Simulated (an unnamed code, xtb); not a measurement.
One start relaxed at several levels (xtb for GFN2-xTB, else the unnamed code in def2-TZVP; correlated levels with the program's default frozen cores; the unnamed code runs restricted): MgHF, start shape: bent 150.

```xyz
3

Mg    -0.1053    -0.1507    -0.2826
H     -0.0543     1.3957    -1.1150
F      0.1596    -1.2451     1.3977
```
Charge 0, spin multiplicity 1.

Bonds are judged by distance (1.2 times the sum of covalent radii, 1.32 for bridging hydrogen, 1.5 where pieces are held stiffly; atoms across a flat four-ring of two O, N, S or halogen bridges, and doubly bridged s-block atoms, are not joined).

```csv
level,first stationary point,lowering from it (kcal/mol),final structure,point group,F–Mg bonds (Å),Mg–H bonds (Å),lowest mode (cm⁻¹),"rough cost (core-s, shared machine)"
GFN2-xTB,minimum,0.0,"same bonds, linear",C∞v,1.688,1.529,118,-
HF,minimum,0.0,"same bonds, linear",C∞v,1.738,1.690,338,7
r2SCAN0,minimum,0.0,"same bonds, linear",C∞v,1.746,1.684,322,20
MP2,minimum,0.0,"same bonds, linear",C∞v,1.762,1.678,330,20
CCSD(T),minimum,0.0,"same bonds, linear",C∞v,[?],[?],[?],200
```

Estimate the withheld CCSD(T) entries.


- CCSD(T), F–Mg bonds (Å): 1.757
- CCSD(T), Mg–H bonds (Å): 1.683
- CCSD(T), lowest mode (cm⁻¹): 326

MP2, CCSD(T): Frozen core orbitals: 2, fewer than the noble-gas cores hold.
